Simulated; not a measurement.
Mt, configuration [Rn] 5f14 6d(up 4.625, down 2.375) 7s2 (fractional occupations, a model configuration). All-electron calculation, scalar-relativistic Kohn-Sham, SCAN, spin-polarised, spherical densities, finite nucleus; meta-GGA in the generalised Kohn-Sham scheme; Fermi nuclear charge, rms radius 6.02 fm (estimated from 0.836 A^(1/3) + 0.57 fm). Program: a radial shooting solver on a logarithmic mesh with Libxc functionals.

Normalised radial functions P(r) = r R(r), r in bohr:

```
   r/bohr * 5f up, o 6d up (the largest magnitude, 1.24, reaches the edge; | marks zero, & curves that meet)
 0.001888                             &
 0.002579                             &
 0.003524                             &
 0.004814                             &
 0.006577                             &
 0.008985                             &
  0.01227                             &
  0.01677                             *o
  0.02291                             *o
   0.0313                             * o
  0.04276                             |* o
  0.05841                             |  *o
   0.0798                             |   o *
    0.109                             |o        *
   0.1489                          o  |              *
   0.2035                        o    |              *
    0.278                          o  |     *
   0.3828                   *         |    o
    0.523     *                       |       o
   0.7145  *                          | o
   0.9761         *          o        |
    1.333            o      *         |
    1.822             o           *   |
    2.489                 o          *|
      3.4                       o     *
    4.645                          o  *
    6.346                            o*
    8.669                             &
```

5f up: eigenvalue -50.339 eV, 1 radial node at r = 0.316 bohr, <r> = 0.776 bohr, 90 % of the charge inside 1.18 bohr. 6d up: eigenvalue -6.477 eV, 3 radial nodes at r = 0.123, 0.315, 0.752 bohr, <r> = 1.97 bohr, 90 % of the charge inside 3.05 bohr.

Timing: the run behind this took 0.36 s of wall time on one thread (processor not recorded).
